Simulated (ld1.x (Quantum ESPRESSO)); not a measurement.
# Plane-wave convergence, RRKJ potential for tungsten (W)

W (Z = 74), norm-conserving RRKJ (Kleinman–Bylander form), made with ld1.x (Quantum ESPRESSO) 7.5 (PBE, scalar-relativistic). Core [Kr] 4d10 4f14, reference 5s2 5p6 5d4 6s1.5 6p0 (charge +0.5). Waves: 5p (bound): rc 1.75 bohr; 5d (bound): rc 2.30 bohr; 5s (bound): rc 1.65 bohr. Local part: the s channel. Core correction: none. rho0 = 0.001.

Occupied shells without a wave of their own: 6s. They enter only through the test configuration that unscreens the potential.

The pseudo-atom Hamiltonian at the reference potential is diagonalised in spherical Bessel functions j_l(qr) that vanish at 20 bohr, with q² up to the cutoff. All-electron valence levels (Ry): 5p -3.4404, 6p -0.2918, 5d -0.5862, 5s -6.0758, 6s -0.6509.

Q: How do the lowest levels (Ry) of each channel move with the cutoff, and are there ghosts?

A:

```tsv
cutoff (Ry)	p #1	p #2	d #1	d #2	s #1	s #2	s #3	f #1	f #2	Σ f·Δε (mRy)
8	-2.8398	-0.2383	-0.3200	-0.0253	-5.8988	-0.6926	-0.1173	0.0301	0.1310	5135.6
12	-3.2853	-0.2758	-0.4660	-0.0340	-5.9153	-0.7475	-0.1271	0.0300	0.1309	1762.9
15	-3.4037	-0.2891	-0.5195	-0.0365	-5.9288	-0.7544	-0.1287	0.0300	0.1308	801.4
21	-3.4318	-0.2935	-0.5789	-0.0391	-6.0109	-0.7560	-0.1291	0.0300	0.1307	228.4
30	-3.4347	-0.2939	-0.5861	-0.0394	-6.0620	-0.7615	-0.1298	0.0300	0.1307	72.0
40	-3.4394	-0.2948	-0.5862	-0.0394	-6.0682	-0.7665	-0.1306	0.0300	0.1307	23.6
45	-3.4402	-0.2951	-0.5862	-0.0394	-6.0687	-0.7670	-0.1307	0.0300	0.1307	16.8
55	-3.4403	-0.2953	-0.5862	-0.0394	-6.0726	-0.7671	-0.1307	0.0300	0.1307	8.1
70	-3.4404	-0.2953	-0.5862	-0.0394	-6.0754	-0.7674	-0.1308	0.0300	0.1307	1.6
80	-3.4404	-0.2953	-0.5862	-0.0394	-6.0755	-0.7676	-0.1308	0.0300	0.1307	0.8
100	-3.4404	-0.2954	-0.5862	-0.0394	-6.0757	-0.7678	-0.1308	0.0300	0.1307	0.3
400	-3.4404	-0.2954	-0.5862	-0.0394	-6.0758	-0.7678	-0.1308	0.0300	0.1307	0.0
```

Result: no extra level below or beside the all-electron valence levels (p, d, s, f tested); 10 mRy is reached at 55 Ry and 1 mRy at 80 Ry.

The potential misses its own reference levels by up to 1.6 eV, so it is not fit for use. Its largest configuration-test error is -3236 meV.

Time and hardware: the run behind this took 2.4 s of wall time on one thread (processor not recorded).
